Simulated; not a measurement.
Starting geometry of a relaxation: W(O)Cl3, multiplicity 2.

```xyz
5

W      0.3231    -0.0352     0.0638
O      1.5371    -0.7565    -0.8548
Cl     0.3955     0.9832     1.9248
Cl    -0.8577     1.3100    -1.3131
Cl    -1.3980    -1.5015     0.1793
```
Charge 0, spin multiplicity 2.

### Question
Describe the outcome of relaxing it with PBE0/def2-TZVP with def2 ECPs, unrestricted.

### Answer
After 10 energy evaluations the energy has fallen by 38.00 kJ/mol and the intended bonds are there, in a shape that is four-coordinate with largest angles of 117° and 113°. The end point (Cs): minimum.

Final geometry:
```xyz
5

W      0.1937    -0.0209     0.0316
O      1.5147    -0.6941    -0.7529
Cl     0.5658     0.9837     2.0169
Cl    -0.8569     1.3360    -1.4420
Cl    -1.4173    -1.6047     0.1464
```

No other multiplicity that converged ends lower. At the end point <S²> = 0.76. Spin–orbit coupling is left out, which matters for heavy atoms. Bonds are judged by distance (1.2 times the sum of covalent radii, 1.32 for bridging hydrogen, 1.5 where pieces are held stiffly; atoms across a flat four-ring of two O, N, S or halogen bridges, and doubly bridged s-block atoms, are not joined).
